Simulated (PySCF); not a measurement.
PySCF 2.14 calculation with structure optimised with PBE0-D3(BJ)/def2-SVP and NMR shieldings at PBE0/pcSseg-1/GIAO; non-relativistic Hamiltonian, no solvent model, equivalent nuclei averaged, one conformer.

δ = σ(ref) − σ, references computed at the same level: TMS for ¹H, ¹³C. Shifts are as computed. Against solution values, carbons near 30 ppm lie about +2 ppm off and those near 130 ppm about +5 ppm; carbons on Cl a further +5 ppm, Br a further +13 ppm. Of 1313 compounds with measured shifts, 239 miss one by over three times the rms of a fit or turn the order of signals round; such compounds aren't used in these exercises. Carbons bonded to Cl come out too deshielded. Spin–orbit coupling, which shields carbons bonded to Br, is absent. OH and NH positions are gas-phase values without hydrogen bonding to other molecules.

Problem. Order these molecules by the shift of their most deshielded carbon-bound hydrogen, lowest δ first.
A. CC#C[SiH2]C
B. C=Cc1cpcn1CC
C. Cc1ccccc1C(=O)Br

Solution. A (1.94 ppm, hydrogen on a propargylic methyl carbon), B (7.72 ppm, hydrogen on an aromatic CH next to a ring nitrogen), C (8.94 ppm, hydrogen on an aromatic CH).

Problem. Order these molecules by the shift of their most deshielded carbon, lowest δ first.
A. CC#C[SiH2]C
B. C=Cc1cpcn1CC
C. CCc1[nH]ccp1

Solution. A (113.3 ppm, alkyne carbon), B (160.4 ppm, aromatic CH next to a ring nitrogen), C (176.2 ppm, substituted aromatic carbon next to a ring nitrogen).

Problem. How many ¹³C and ¹H signals does each give (equivalence by symmetry and fast rotation, but not about amide C–N or C=N bonds)? `C#CPc1ccc(Cl)cc1`, `C=Cc1cpcn1CC`, `Cc1ccccc1C(=O)Br`, `CCc1[nH]ccp1`, `CC#C[SiH2]C`

Solution. C#CPc1ccc(Cl)cc1: 6 C, 4 H; C=Cc1cpcn1CC: 7 C, 7 H; Cc1ccccc1C(=O)Br: 8 C, 5 H; CCc1[nH]ccp1: 5 C, 5 H; CC#C[SiH2]C: 4 C, 3 H.

Timing: 5 timed runs behind this (PBE0/pcSseg-1 NMR shielding; inputs of 13 to 19 atoms) took 10 to 63 s of wall time each (median 39 s), on one thread of various Arm Neoverse processors. The hosts were shared with other jobs.
